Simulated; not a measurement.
Consider the hydrogenolysis of a Zn–C bond: `C[CH](C)[Zn][F]` + H₂ → `[F][ZnH]` + `CCC`.

Program: an electronic-structure code. Geometries: PBE0-D4/def2-TZVP. ΔE: electronic, gas phase. CCSD(T)/CBS adds triple-zeta CCSD(T) − MP2 to the extrapolated MP2 energy (def2 sets, frozen cores). This one scheme is used for every species. Functionals use def2-TZVPP. B3LYP here is the variant with VWN-RPA as its local correlation; programs differ in this. HSE06 is defined as in plane-wave codes. Scalar relativity is left out up to krypton. One conformer a species, not always the lowest.

| level | ΔE (kcal/mol) | difference from CCSD(T)/CBS |
| --- | --- | --- |
| PBE-D4 | -11.7 | 0.9 |
| B97M-V | -16.7 | -4.1 |
| PBE0-D4 | -13.9 | -1.3 |
| r2SCANh-D4 | -13.6 | -1.0 |
| HSE06-D4 | -13.9 | -1.3 |
| BHLYP-D4 | -16.3 | -3.7 |
| B2PLYP | -14.4 | -1.8 |
| BLYP | -14.2 | -1.6 |
| r2SCAN | -13.3 | -0.7 |
| B3LYP | -15.7 | -3.1 |
| r2SCAN0 | -15.0 | -2.4 |
| BHLYP | -18.1 | -5.5 |
| MP2/def2-SVP | -12.9 | -0.3 |
| MP2/def2-TZVPP | -11.2 | 1.4 |
| SCS-MP2/def2-TZVPP | -13.3 | -0.7 |
| MP2/CBS(def2) | -10.2 | 2.4 |
| CCSD(T)/CBS | -12.6 | 0 |

Largest T1 diagnostic among the species: 0.018.

At CCSD(T), def2-SVP lies −2.1 kcal/mol from the extrapolated value and def2-TZVPP −1.0 kcal/mol. In def2-TZVPP, CCSD(T) changes the Hartree–Fock value by +9.3 kcal/mol (the triples alone add +1.7 kcal/mol) and MP2 by +11.7 kcal/mol.

Wall times of runs on species here (2 to 12 atoms): CCSD(T)/def2-SVP single point (2 runs), 0.1 to 2.2 s each on 2 threads; PBE0-D4/def2-TZVP vibrational analysis (4 runs), 0.15 s to 2.6 min each on 2 to 8 threads. They ran on AMD EPYC 7R13 or Arm Neoverse V1 (where recorded). Some hosts were shared with other jobs. The program was a development build.
